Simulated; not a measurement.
A set of 12 reactions (hydrolysis), with CCSD(T)/CBS values in kJ/mol:

| reaction | ΔE |
| --- | --- |
| `[PH2][GaH2]` + H₂O → `[OH][GaH2]` + PH₃ | -17.8 |
| `N=C(Cl)Br` + H₂O → `N=C(O)Cl` + HBr | -31.7 |
| `O[BH][AlH2]` + H₂O → `OBO` + `[AlH3]` | -174.1 |
| `C=CC[SiH2]F` + H₂O → `OC[SiH2]F` + `C=C` | 88.6 |
| `C/N=C(/C)Cl` + H₂O → `C/N=C(/O)Cl` + CH₄ | 15.4 |
| `C[Si](C)(C)[Ga]([Cl])[Cl]` + H₂O → `C[Si](C)(C)O` + `[Cl][GaH][Cl]` | -63.6 |
| `C[Se][GaH2]` + H₂O → `[OH][GaH2]` + `C[SeH]` | 49.9 |
| `CC(Cl)CCCl` + H₂O → `CC(O)Cl` + `CCCl` | 37.8 |
| `CB[CH2][SbH2]` + H₂O → `[OH][SbH2]` + `CBC` | 22.5 |
| `C=[N][GeH3]` + H₂O → `[OH][GeH3]` + `C=N` | -17.9 |
| `CCCCCCCS` + H₂O → `CCCCCO` + `CCS` | 48.4 |
| `O=C(/C=C(\O)c1ccccc1)C(F)(F)F` + H₂O → `Oc1ccccc1` + `O=C(/C=C/O)C(F)(F)F` | 41.4 |

Isolated molecules relaxed with PBE0-D4/def2-TZVP; ΔE leaves out vibrations. CCSD(T)/CBS is the MP2 limit (def2-TZVPP, def2-QZVPP) plus CCSD(T) − MP2 in def2-TZVPP, frozen cores. This one scheme is used for every species. Double bonds are as drawn, so ΔE can hold a change between cis and trans. Functionals use def2-TZVPP. B3LYP here is the variant with VWN-RPA as its local correlation; programs differ in this. Elements past krypton have def2 core potentials. For Br, Ga, Ge, Sb, Se outer-core shells are correlated without core-valence functions, which leaves a few kJ/mol of doubt a bond. Scalar relativity is left out up to krypton. One conformer a species, not always the lowest.

Q: Give the mean, mean absolute and largest difference (level minus CCSD(T)/CBS, kJ/mol) for: PBE-D4, r2SCAN-D4, B3LYP-D4, ωB97X-V, ωB97M-V, r2SCAN, PBE0, HF/def2-TZVPP, MP2/def2-TZVPP, CCSD/def2-TZVPP, CCSD(T)/def2-TZVPP, HF/def2-QZVPP, MP2/def2-QZVPP, MP2/CBS(def2). (An estimate is asked.)

A: The calculation gave: 
| level | mean | mean absolute | largest |
| --- | --- | --- | --- |
| PBE-D4 | -3.9 | 8.6 | -17.6 |
| r2SCAN-D4 | -9.8 | 9.8 | -18.5 |
| B3LYP-D4 | -8.6 | 8.9 | -16.2 |
| ωB97X-V | -12.0 | 12.0 | -18.1 |
| ωB97M-V | -9.7 | 9.7 | -14.7 |
| r2SCAN | -11.4 | 11.4 | -20.9 |
| PBE0 | -8.1 | 9.5 | -22.0 |
| HF/def2-TZVPP | -24.0 | 24.0 | -36.5 |
| MP2/def2-TZVPP | 0.2 | 5.2 | -10.4 |
| CCSD/def2-TZVPP | -6.8 | 6.8 | -9.5 |
| CCSD(T)/def2-TZVPP | -4.3 | 4.4 | -7.4 |
| HF/def2-QZVPP | -24.3 | 24.3 | -38.4 |
| MP2/def2-QZVPP | 2.6 | 5.0 | 10.0 |
| MP2/CBS(def2) | 4.5 | 5.6 | 11.1 |

The largest T1 diagnostic in the set is 0.015, for `[OH][GaH2]` (customary mark 0.02).

CCSD(T)/CBS is a level of theory with its own doubt, and the functionals carry their triple-zeta basis error, so these figures describe this set and don't rank the functionals.

Wall times of runs on species here (2 to 24 atoms): PBE-D4/def2-TZVPP single point (36 runs), 0.25 to 8 s each on 2 to 11 threads, plus one NVIDIA H100 GPU for 7 of the runs; wB97X-V/def2-TZVPP single point (36 runs), 0.5 to 19 s each on 2 to 11 threads, plus one NVIDIA H100 GPU for 7 of the runs; wB97M-V/def2-TZVPP single point (36 runs), 0.55 to 30 s each on 2 to 11 threads, plus one NVIDIA H100 GPU for 7 of the runs; PBE0-D4/def2-TZVP vibrational analysis (31 runs), 0.8 s to 3.3 min each on 2 to 4 threads, plus one NVIDIA H100 GPU for 6 of the runs. They ran on various AMD EPYC, Arm Neoverse and Intel Xeon processors (where recorded). Some hosts and some GPUs were shared with other jobs. The program was a development build.
